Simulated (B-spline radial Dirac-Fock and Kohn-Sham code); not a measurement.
## Form factor and incoherent scattering function of No⁹⁸⁺

System: the No⁹⁸⁺ ion, configuration [He] 2s2.

Input file task.json (cfg lists n, l and occupation; rrms is the nuclear radius in fm):

```json
{"items": [{
  "Z": 102,
  "q": 98,
  "cfg": [[1, 0, 2], [2, 0, 2]],
  "A": 259,
  "rrms": 5.8989,
  "do": ["scatter"],
  "s": [0.0, 0.04, 0.06, 0.07, 0.09, 0.12, 0.15, 0.19, 0.25, 0.31, 0.4, 0.51, 0.66, 0.84, 1.07, 1.36, 1.74, 2.22, 2.84, 3.62, 4.63, 5.9, 7.54],
  "pz": [0, 0.1, 0.2, 0.3, 0.4, 0.5, 0.6, 0.8, 1.0, 1.2, 1.4, 1.6, 1.8, 2.0, 2.5, 3.0, 4.0, 5.0, 7.0, 10.0, 15.0, 20.0, 30.0, 40.0, 60.0, 100.0],
  "hv_scatter": [2000, 5000, 10000, 17479.3, 30000, 100000, 200000, 1000000]
}]}
```

Launch: `python xray_run.py task.json out`

Model: Dirac-Fock orbitals of the configuration average with a finite nucleus. Program: a radial atomic solver. f₀ is the Fourier transform of the spherical electron density, S the Waller-Hartree incoherent function, and s = sin θ/λ. The electron scattering factor follows from the Mott-Bethe formula f_e = 0.023934 Å⁻¹·(Z − f₀)/s².

```csv
s (Å⁻¹),f₀,S,f_e (Å)
0,4.000,0.000,–
0.04,4.000,0.000,1465.958
0.06,4.000,0.000,651.538
0.07,4.000,0.000,478.681
0.09,4.000,0.001,289.573
0.12,3.999,0.001,162.885
0.15,3.999,0.002,104.247
0.19,3.999,0.003,64.974
0.25,3.997,0.005,37.529
0.31,3.996,0.008,24.408
0.4,3.993,0.013,14.661
0.51,3.989,0.021,9.019
0.66,3.982,0.036,5.386
0.84,3.971,0.057,3.325
1.07,3.953,0.092,2.050
1.36,3.925,0.147,1.269
1.74,3.879,0.236,0.776
2.22,3.806,0.371,0.477
2.84,3.692,0.574,0.292
3.62,3.523,0.855,0.180
4.63,3.275,1.222,0.110
5.9,2.947,1.631,0.068
7.54,2.548,2.022,0.042
```

f₀ starts at the number of electrons, 4. The sum of ⟨r²⟩ over the electrons is 0.005588 bohr². For an ion f_e diverges as s goes to zero, because of the net charge.

Values without a named source are computed, but for edge energies of neutral atoms, which are taken from tables.
